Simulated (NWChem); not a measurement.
```csv
,SMILES,formula,geometry optimised at
A,C1OC=COC=1,C4H4O2,B3LYP/6-31G* (spherical d)
B,C=C1OC=CO1,C4H4O2,B3LYP/6-31G* (spherical d)
C,C=C=C1OCO1,C4H4O2,B3LYP/6-31G* (spherical d)
D,FC(=C)[SiH2]F,C2H4F2Si,B3LYP/6-31G* (spherical d)
```

**Question.** Rank by dipole moment, lowest first, as NWChem gives it at B3LYP/def2-TZVP. Flexible species stand in one conformer each, which need not be the lowest.

**Answer.** A (0.00 D), D (0.26 D), C (0.83 D), B (2.21 D)
